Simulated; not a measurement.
Species: Cf+. Configuration: [Rn] 5f10 7s1. Calculated with a radial shooting solver on a logarithmic mesh with Libxc functionals: Dirac Kohn-Sham, PBEsol, spin-unpolarised, spherical densities, finite nucleus; open shells are shared between the two j in proportion to 2j + 1; Fermi nuclear charge, rms radius 5.84 fm (estimated from 0.836 A^(1/3) + 0.57 fm).

X-ray form factor f0, the Fourier transform of the density (f0(0) = 97):

sin(theta)/lambda (1/angstrom),f0 (electrons)
0.05,95.771
0.1,92.551
0.15,88.226
0.2,83.461
0.25,78.644
0.3,74.016
0.4,65.796
0.5,59.057
0.6,53.511
0.8,44.851
1,38.358
1.25,32.111
1.5,27.087
2,19.677

The run behind this took 0.23 s (wall time) on one thread (processor not recorded).
